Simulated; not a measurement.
Molecular dynamics of CH11BSi3

input.yaml

```yaml
crystal:
  periodic: [false, false, false]
  atoms:
    - { symbol: B, position_ang: [-1.214819, -1.42065, -0.617594] }
    - { symbol: C, position_ang: [0.077408, -0.686534, -1.005639] }
    - { symbol: Si, position_ang: [1.489509, -1.357957, 0.074523] }
    - { symbol: Si, position_ang: [-0.095651, 1.192205, -0.727242] }
    - { symbol: Si, position_ang: [-0.623956, 1.787968, 1.385329] }
    - { symbol: H, position_ang: [-1.645461, -1.321737, 0.479339] }
    - { symbol: H, position_ang: [-1.801688, -2.103441, -1.382777] }
    - { symbol: H, position_ang: [0.356765, -0.846274, -2.063083] }
    - { symbol: H, position_ang: [1.693062, -2.777, -0.17427] }
    - { symbol: H, position_ang: [2.720184, -0.648498, -0.246754] }
    - { symbol: H, position_ang: [1.188349, -1.163019, 1.483493] }
    - { symbol: H, position_ang: [1.167542, 1.808177, -1.118987] }
    - { symbol: H, position_ang: [-1.105456, 1.693212, -1.651424] }
    - { symbol: H, position_ang: [0.400465, 1.369277, 2.329396] }
    - { symbol: H, position_ang: [-0.737446, 3.236363, 1.470648] }
    - { symbol: H, position_ang: [-1.891607, 1.215209, 1.809441] }
basis:
  gaussian: { orbitals: STO-3G }
hamiltonian:
  xc: pbe
  dispersion: d4
md:
  timestep: 1.0
  n_steps: 213
  ensemble: nvt_langevin
  temperature: 700.0
  initial_velocities: maxwell_boltzmann
  seed: 94136
  friction: 0.001
scf:
  lower_state_search: "off"
```

Run as:

```bash
$ dft run input.yaml --threads 1 --pin off --max-ram 2048MiB --backend cpu --events-out ev --progress --plain --runs-dir out
```

It starts from a relaxed structure.

Output, in part (step lines, the closing report, with atoms numbered from 0):

```
md step     0: t =     0.00 fs  T =   656.2 K  F+E_penalty+E_count = -25214.52870951 eV  E_kin = 1.357230 eV  (12 SCF iters)
[... lines left out ...]
Total energy: -25214.00640269 eV, -926.5976446314 hartree
Atom 0 at    -0.845726    -1.859178    -0.260001 Å, force     0.299926     1.458924    -0.530656 eV/Å
Atom 1 at    -0.018371    -0.702431    -1.001835 Å, force    -1.600903    -1.203242     2.711693 eV/Å
Atom 2 at     1.775196    -1.117882    -0.810723 Å, force     1.340535     1.184443     0.923974 eV/Å
Atom 3 at    -0.656336     1.003296    -0.403658 Å, force     1.575613     0.914662    -0.357019 eV/Å
Atom 4 at    -0.546107     1.773738     1.691221 Å, force     1.322480     0.061552     0.005794 eV/Å
Atom 5 at    -0.618120    -2.156685     0.863855 Å, force     0.175569     0.003192    -0.109055 eV/Å
Atom 6 at    -1.763953    -2.378742    -0.787905 Å, force     0.013813    -0.109383    -0.088855 eV/Å
Atom 7 at    -0.370062    -0.578118    -1.992458 Å, force    -0.140360    -0.444895    -2.174693 eV/Å
Atom 8 at     2.589121    -0.111383    -1.549892 Å, force    -0.268218    -0.684892     0.318650 eV/Å
Atom 9 at     2.140821    -1.073984     0.630759 Å, force    -0.223231     0.215628    -0.718507 eV/Å
Atom 10 at     2.107613    -2.469124    -1.182449 Å, force    -0.045594    -0.286071    -0.505444 eV/Å
Atom 11 at     0.095963     1.988017    -1.237579 Å, force    -0.382409    -0.554676     0.323492 eV/Å
Atom 12 at    -2.012689     1.146204    -0.813004 Å, force    -0.837573    -0.153277    -0.346070 eV/Å
Atom 13 at    -1.372071     0.942617     2.498354 Å, force    -0.277105    -0.445100     0.767904 eV/Å
Atom 14 at     0.858325     1.847245     2.182753 Å, force    -0.817223    -0.197674    -0.106088 eV/Å
Atom 15 at    -1.079670     3.113797     1.766184 Å, force    -0.135319     0.240808    -0.115121 eV/Å
Dipole moment:     0.070074     0.108385    -0.070699 e Å
```

The steps, from the saved trajectory:

| time (fs) | T (K) | potential energy less start (eV) |
| --- | --- | --- |
| 0.0 | 656 | 0.000 |
| 7.0 | 283 | 0.739 |
| 14.0 | 485 | 0.343 |
| 21.0 | 260 | 0.848 |
| 28.0 | 328 | 0.698 |
| 35.0 | 269 | 0.832 |
| 42.0 | 304 | 0.770 |
| 49.0 | 330 | 0.764 |
| 56.0 | 300 | 0.781 |
| 63.0 | 393 | 0.591 |
| 70.0 | 360 | 0.642 |
| 77.0 | 413 | 0.541 |
| 84.0 | 299 | 0.762 |
| 91.0 | 418 | 0.443 |
| 98.0 | 299 | 0.702 |
| 105.0 | 434 | 0.458 |
| 112.0 | 288 | 0.740 |
| 119.0 | 397 | 0.544 |
| 126.0 | 355 | 0.636 |
| 133.0 | 401 | 0.509 |
| 140.0 | 352 | 0.619 |
| 147.0 | 280 | 0.765 |
| 154.0 | 325 | 0.739 |
| 161.0 | 319 | 0.773 |
| 168.0 | 287 | 0.845 |
| 175.0 | 370 | 0.622 |
| 182.0 | 356 | 0.736 |
| 189.0 | 398 | 0.671 |
| 196.0 | 420 | 0.585 |
| 203.0 | 403 | 0.619 |
| 210.0 | 299 | 0.879 |

The run went to its last step. The mean temperature of the second half is 50 % below the set value. A run of 0.21 ps of so small a system gives no equilibrium averages. Limits of this set-up: minimal basis.

The same pairs are bonded in the first frame and the last. Pairs count as bonded within 1.25 times the sum of covalent radii (0.12 Å more for H–H).

Last frame:

```xyz
16
Properties=species:S:1:pos:R:3
B -0.846 -1.859 -0.260
C -0.018 -0.702 -1.002
Si 1.775 -1.118 -0.811
Si -0.656 1.003 -0.404
Si -0.546 1.774 1.691
H -0.618 -2.157 0.864
H -1.764 -2.379 -0.788
H -0.370 -0.578 -1.992
H 2.589 -0.111 -1.550
H 2.141 -1.074 0.631
H 2.108 -2.469 -1.182
H 0.096 1.988 -1.238
H -2.013 1.146 -0.813
H -1.372 0.943 2.498
H 0.858 1.847 2.183
H -1.080 3.114 1.766
```

Run time: 22 min on 1 thread of AMD EPYC (Zen 3) (shared host), peak memory 0.1 GiB.
